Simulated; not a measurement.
Relaxation of Au(CO)(CN) (AuC2NO) with RKS PBE-D4/def2-SVP.

```sh
$ dft run in.yaml --threads 4 --pin off --events-out ev --progress --plain --max-ram 3916MiB
```

```yaml
crystal:
  periodic: [false, false, false]
  atoms:
    - {symbol: Au, position_ang: [0.019700, 0.295210, 0.033040]}
    - {symbol: C, position_ang: [0.053820, 0.248250, 1.911050]}
    - {symbol: O, position_ang: [0.040190, -0.281600, 2.912880]}
    - {symbol: C, position_ang: [-0.039630, -0.046740, -1.860730]}
    - {symbol: N, position_ang: [-0.074080, -0.215130, -2.996240]}
basis:
  gaussian: {orbitals: def2-SVP}
hamiltonian: {xc: pbe, dispersion: d4}
scf: {omitted_lower_state_checks: [starts]}
output: {orbitals: {seedname: orbitals}}
relax: {f_tol: 0.02, max_steps: 100}
```

It took 4.7 s on 4 threads of AMD EPYC 7B13 on a shared host.

Positions (Å) and forces (eV/Å) at steps 1, 2, 3, 4, 5, 6 of 6:

```xyz
5
step=1 energy=-9295.0344 eV
Au    0.020    0.295    0.033    0.034    0.578   -0.181
C     0.054    0.248    1.911   -0.008   -0.039   -0.288
O     0.040   -0.282    2.913    0.017   -0.337    1.922
C    -0.040   -0.047   -1.861    0.067    0.374    2.062
N    -0.074   -0.215   -2.996   -0.109   -0.576   -3.515
5
step=2 energy=-9295.2285 eV
Au    0.019    0.278    0.032    0.005    0.120   -0.153
C     0.053    0.218    1.960   -0.038   -0.769    0.579
O     0.044   -0.248    3.012    0.031    0.579   -0.280
C    -0.041   -0.043   -1.919   -0.002    0.094   -0.315
N    -0.075   -0.206   -3.086    0.003   -0.023    0.170
5
step=3 energy=-9295.2691 eV
Au    0.014    0.214    0.026    0.000    0.036   -0.041
C     0.050    0.174    1.972   -0.028   -0.779    0.966
O     0.050   -0.180    3.073    0.019    0.656   -1.080
C    -0.041   -0.037   -1.949   -0.003    0.060   -0.317
N    -0.074   -0.172   -3.122    0.012    0.026    0.472
5
step=4 energy=-9295.3219 eV
Au    0.003    0.035    0.047   -0.021   -0.027   -0.846
C     0.042    0.042    1.960    0.006   -0.004    0.165
O     0.063    0.017    3.104    0.004    0.013    0.220
C    -0.040   -0.019   -1.968    0.008   -0.002    0.359
N    -0.068   -0.075   -3.144    0.003    0.021    0.102
5
step=5 energy=-9295.3344 eV
Au    0.000    0.002    0.019    0.007    0.018    0.197
C     0.041    0.032    1.966   -0.010   -0.023   -0.340
O     0.065    0.043    3.109    0.006    0.012    0.233
C    -0.041   -0.029   -1.959   -0.003   -0.008   -0.054
N    -0.066   -0.048   -3.135    0.000    0.001   -0.036
5
step=6 energy=-9295.3354 eV
Au    0.000    0.001    0.024    0.000    0.000    0.003
C     0.041    0.030    1.964    0.000   -0.001   -0.015
O     0.065    0.046    3.108    0.000    0.000    0.008
C    -0.041   -0.030   -1.960    0.000    0.001    0.006
N    -0.066   -0.047   -3.137    0.000    0.000   -0.002
```

In the def2 sets Au takes a core potential; there is no spin–orbit coupling.
